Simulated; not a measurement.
The numbers below are computed, except where a source is named.
Spin polarisation of the 6d5 shell in the hassium ion Hs+. Start: [Rn] 5f14 6d(up 2.5, down 2.5) 7s2; electrons of 6d are moved from spin down to spin up, other shells keep equal spins. Code: a radial shooting solver on a logarithmic mesh with Libxc functionals. Model: scalar-relativistic Kohn-Sham, PBE, spin-polarised, spherical densities, finite nucleus; Fermi nuclear charge, rms radius of each element as measured or else 0.836 A^(1/3) + 0.57 fm.

| moment (Bohr magnetons) | E - E(0) (eV) | e(6d up) (eV) | e(6d down) (eV) | 7s down minus up (eV) |
|---|---|---|---|---|
| 0 | 0.000 | -14.133 | -14.133 | 0.000 |
| 1 | -0.146 | -14.411 | -13.826 | 0.464 |
| 2 | -0.585 | -14.660 | -13.486 | 0.932 |
| 3 | -1.320 | -14.881 | -13.113 | 1.406 |
| 4 | -2.352 | -15.073 | -12.706 | 1.889 |
| 5 | -3.685 | -15.235 | -12.267 | 2.376 |

At moment 5 the spin-polarisation energy is -3.685 eV and the 6d exchange splitting 2.968 eV, that is 0.594 eV per Bohr magneton; E = -I m^2/4 would give I = 0.590 eV.

Run times: 6 timed runs behind this needed 0.35 to 0.4 s of wall time each (median 0.38 s), on one thread (processor not recorded).
